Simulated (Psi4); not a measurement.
H₂F₃NSi, singlet, geometry from GFN2-xTB.

Here is a job for Psi4.
```
memory 2 GB

molecule mol {
0 1
N     1.667666   -0.283865   -0.127330
Si    0.007504   -0.002494    0.005089
F    -0.794201   -0.986292   -0.937160
F    -0.332927    1.485326   -0.405909
F    -0.669203   -0.182628    1.430723
H     2.044462   -1.214791   -0.156781
H     2.343796    0.389115    0.187964
}

set {
  basis cc-pvdz
  reference rhf
  freeze_core true
}

energy('mp3')
print_variables()
```

Task: What total energy does MP3/cc-pVDZ (Psi4) give?

Result: -643.9159 Eh

Task: Predict the nuclear repulsion energy from MP3/cc-pVDZ.

Result: 267.3351 Eh

Task: Estimate the MP2 correlation energy that MP3/cc-pVDZ returns for this input.

Result: -0.8182 Eh

Task: What number of basis functions does MP3/cc-pVDZ give?

Result: 84
